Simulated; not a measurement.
Reaction (substitution at a C–B bond): `BC([SiH3])Cl` + HBr → `[SiH3]C(Cl)Br` + BH₃

Computed with an electronic-structure code on PBE0-D4/def2-TZVP structures; ΔE is electronic, products minus reactants. CCSD(T)/CBS is the MP2 limit (def2-TZVPP, def2-QZVPP) plus CCSD(T) − MP2 in def2-TZVPP, frozen cores. This one scheme is used for every species. Functionals use def2-TZVPP. For Br outer-core shells are correlated without core-valence functions, which leaves a few kJ/mol of doubt a bond. Scalar relativity is left out up to krypton.

```csv
level,ΔE (eV)
r2SCAN-D4,0.99
PBE0-D4,0.99
SCS-MP2/def2-TZVPP,0.83
MP2/def2-QZVPP,0.86
```

(1) What does CCSD(T)/CBS give? (Estimate.)

Largest T1 diagnostic among the species: 0.011.

Results:

(1) The program gave: +0.90 eV. The listed levels differ from it by 0.09, 0.09, -0.07, -0.04 eV.

CCSD(T)/CBS has its own doubt, a few kJ/mol and more with outer-core shells, so smaller differences from it don't rank the levels.

Wall times of runs on species here: CCSD(T)/def2-TZVPP single point (4 runs), 0.85 s to 2.2 min each. They ran on 2 to 4 threads of various AMD EPYC, Arm Neoverse and Intel Xeon processors (where recorded). Some shared hosts; development build.
